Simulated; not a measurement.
Reaction (ligand exchange at the Sn–C bond): `C=C[CH2][SnH2][F]` + NH₃ → `[NH2][SnH2][F]` + propene

Isolated molecules relaxed with PBE0-D4/def2-TZVP; ΔE leaves out vibrations. CBS: MP2 limit from def2 TZ/QZ plus the TZ coupled-cluster correction, frozen cores. This one scheme is used for every species. Functionals use def2-TZVPP. B3LYP here is the variant with VWN-RPA as its local correlation; programs differ in this. def2 core potentials past Kr. For Sn outer-core shells are correlated without core-valence functions, which leaves a few kJ/mol of doubt a bond. One conformer a species, not always the lowest.

| level | ΔE (kJ/mol) | difference from CCSD(T)/CBS |
| --- | --- | --- |
| PBE-D4 | -13.8 | 1.4 |
| r2SCAN-D4 | -17.5 | -2.3 |
| ωB97M-V | -19.0 | -3.8 |
| B2PLYP | -21.7 | -6.5 |
| PBE | -17.8 | -2.6 |
| r2SCAN | -18.8 | -3.6 |
| B3LYP | -23.5 | -8.3 |
| MP2/def2-TZVPP | -13.7 | 1.5 |
| SCS-MP2/def2-TZVPP | -18.3 | -3.1 |
| CCSD/def2-TZVPP | -18.0 | -2.8 |
| CCSD(T)/def2-TZVPP | -16.3 | -1.1 |
| MP2/def2-QZVPP | -13.2 | 2.0 |
| SCS-MP2/def2-QZVPP | -18.0 | -2.8 |
| HF/CBS(def2) | -31.8 | -16.6 |
| MP2/CBS(def2) | -12.6 | 2.6 |
| CCSD/CBS(def2) | -16.9 | -1.7 |
| CCSD(T)/CBS | -15.2 | 0 |

Largest T1 diagnostic among the species: 0.013.

The D4 term adds +6.4 kJ/mol with B3LYP and +3.8 kJ/mol with PBE0; it sums over pairs of atoms, weighted by their polarisabilities, and B3LYP, whose exchange is more repulsive, gets the larger term. In def2-TZVPP, CCSD(T) changes the Hartree–Fock value by +15.0 kJ/mol (the triples alone add +1.7 kJ/mol) and MP2 changes it by +17.6 kJ/mol.

CCSD(T)/CBS has its own doubt, a few kJ/mol and more with outer-core shells, so smaller differences from it don't rank the levels.

Wall-clock times of runs on species here (4 to 12 atoms): PBE-D4/def2-TZVPP single point (4 runs), 1.1 to 3.1 s each on 2 to 4 threads; B97M-V/def2-TZVPP single point (3 runs), 1.2 to 12 s each on 2 to 4 threads; CCSD(T)/def2-QZVPP single point (2 runs), 10 s each on 2 threads, plus one NVIDIA H100 GPU for one of the runs; PBE0-D4/def2-TZVP vibrational analysis (3 runs), 7.5 s to 3.5 min each on 2 to 4 threads. They ran on AMD EPYC 7R13 or Arm Neoverse V2 (where recorded). Some hosts and some GPUs were shared, and the program was a development build.
